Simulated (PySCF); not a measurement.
Level of theory: PySCF with PBE-D3(BJ)/def2-TZVP // PBE0-D4/def2-TZVP. Isolated molecules, 0 K electronic values unless said otherwise. Excitations are Tamm–Dancoff values on a coarser integration grid. The basis has no diffuse functions, so Rydberg states are missing or too high.

Reference species (SMILES): `C=C(F)Cl` (neutral, multiplicity 1).

```json
{
  "S1 oscillator strength": "0.001",
  "T1 excitation (TDA)": "4.41 eV",
  "S1 excitation (TDA)": "6.38 eV"
}
```

Changed species: `F/C=C\Cl`.

Predict the effect on the S1 oscillator strength, T1 excitation (TDA) and S1 excitation (TDA).

the S1 oscillator strength is nearly the same; the T1 excitation (TDA) drops by 0.11 eV, to 4.30 eV; the S1 excitation (TDA) decreases by 0.20 eV, to 6.18 eV.
